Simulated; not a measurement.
The numbers below are computed, except where a source is named.
Species: neutral lawrencium. Configuration: [Rn] 5f14 7s2 7p1.

Code: a radial shooting solver on a logarithmic mesh with Libxc functionals. Model: scalar-relativistic Kohn-Sham, LDA (Slater exchange, Perdew-Wang correlation), spin-polarised, spherical densities, finite nucleus; open shells are filled with parallel spins first (spin-orbit coupling, left out, can overturn this in heavy ions); Fermi nuclear charge, rms radius 5.95 fm (estimated from 0.836 A^(1/3) + 0.57 fm).

Energy parts (eV):
part                       energy
total                 -1019724.37
kinetic                1267065.87
electron-nucleus      -2644432.98
Hartree                 372998.69
exchange-correlation    -15355.95

Orbitals (lengths in bohr, moments of r in powers of bohr):
| orbital | occ. | eigenvalue (eV) | <r^2> |
|---|---|---|---|
| 1s up | 1 | -153640.3 | 0.0001871 |
| 1s down | 1 | -153640.3 | 0.0001871 |
| 2s up | 1 | -30065.77 | 0.002751 |
| 2s down | 1 | -30065.77 | 0.002751 |
| 2p up | 3 | -23827.78 | 0.002642 |
| 2p down | 3 | -23827.78 | 0.002642 |
| 3s up | 1 | -7856.059 | 0.01770 |
| 3s down | 1 | -7856.058 | 0.01770 |
| 3p up | 3 | -6167.214 | 0.02001 |
| 3p down | 3 | -6167.213 | 0.02001 |
| 3d up | 5 | -4950.305 | 0.01686 |
| 3d down | 5 | -4950.304 | 0.01686 |
| 4s up | 1 | -2128.209 | 0.07986 |
| 4s down | 1 | -2128.207 | 0.07986 |
| 4p up | 3 | -1579.259 | 0.09671 |
| 4p down | 3 | -1579.257 | 0.09671 |
| 4d up | 5 | -1115.784 | 0.1043 |
| 4d down | 5 | -1115.782 | 0.1043 |
| 4f up | 7 | -655.8578 | 0.09727 |
| 4f down | 7 | -655.8556 | 0.09727 |
| 5s up | 1 | -500.3152 | 0.3200 |
| 5s down | 1 | -500.3113 | 0.3200 |
| 5p up | 3 | -321.9020 | 0.4179 |
| 5p down | 3 | -321.8982 | 0.4179 |
| 5d up | 5 | -160.6288 | 0.5596 |
| 5d down | 5 | -160.6234 | 0.5595 |
| 5f up | 7 | -14.4928 | 1.200 |
| 5f down | 7 | -14.4791 | 1.197 |
| 6s up | 1 | -73.5446 | 1.536 |
| 6s down | 1 | -73.5262 | 1.536 |
| 6p up | 3 | -32.6346 | 2.554 |
| 6p down | 3 | -32.6077 | 2.550 |
| 6d up | 0 | -3.2906 | 10.01 |
| 6d down | 0 | -3.0868 | 9.581 |
| 7s up | 1 | -6.8854 | 12.44 |
| 7s down | 1 | -6.5844 | 12.21 |
| 7p up | 1 | -2.1452 | 30.03 |
| 7p down | 0 | -1.7545 | 31.74 |

The highest occupied level is 7p up at -2.145 eV. The configuration is held as typed, so some empty levels lie below it. The spin density at the nucleus is -16.40 e/bohr^3 (1s -0.24, 2s 0.05, 3s 0.06, 4s -0.01, 5s 0.07, 6s -0.43, 7s -15.91).

The run behind this needed 0.38 s on one thread (processor not recorded).
